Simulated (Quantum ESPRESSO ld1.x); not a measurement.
Problem. Np+, configuration [Rn] 5f5 7s1 (not the ground configuration). Calculated with ld1.x of Quantum ESPRESSO 7.5: Dirac Kohn-Sham, PW91, spin-unpolarised, spherical densities, point nucleus; open shells are shared between the two j in proportion to 2j + 1. Some entries of the table are withheld. Estimate them.

orbital     occ.  eigenvalue (eV)  <r^2> (bohr^2)
1s1/2          2          -118950       0.0002533
2s1/2          2         -22307.7        0.003728
2p1/2          2         -21512.3        0.002564
2p3/2          4         -17469.2        0.003729
3s1/2          2         -5652.77             (1)
3p1/2          2         -5292.48             (2)
3p3/2          4         -4358.15             (3)
3d3/2          4         -3792.45         0.02081
3d5/2          6         -3604.16         0.02244
4s1/2          2              (4)          0.1117
4p1/2          2         -1289.15          0.1113
4p3/2          4         -1044.22          0.1386
4d3/2          4              (5)          0.1377
4d5/2          6              (6)          0.1463
4f5/2          6         -403.266          0.1392
4f7/2          8         -391.468          0.1434
5s1/2          2         -326.291          0.4774
5p1/2          2              (7)          0.5182
5p3/2          4              (8)          0.6463
5d3/2          4         -111.418          0.8182
5d5/2          6         -102.725          0.8740
6s1/2          2         -53.0702           2.359
6p1/2          2         -34.9504           2.997
6p3/2          4         -25.7628           4.002
7s1/2          1              (9)           16.41
5f5/2    2.14286          -7.8356           2.748
5f7/2    2.85714          -6.9498           3.023

Solution. 
(1) 3s1/2 <r^2> (bohr^2): 0.02413
(2) 3p1/2 <r^2> (bohr^2): 0.02166
(3) 3p3/2 <r^2> (bohr^2): 0.02778
(4) 4s1/2 eigenvalue (eV): -1451.76
(5) 4d3/2 eigenvalue (eV): -786.717
(6) 4d5/2 eigenvalue (eV): -741.858
(7) 5p1/2 eigenvalue (eV): -262.749
(8) 5p3/2 eigenvalue (eV): -204.052
(9) 7s1/2 eigenvalue (eV): -8.8594

Run time: the run behind this took 0.94 s on one thread (processor not recorded).
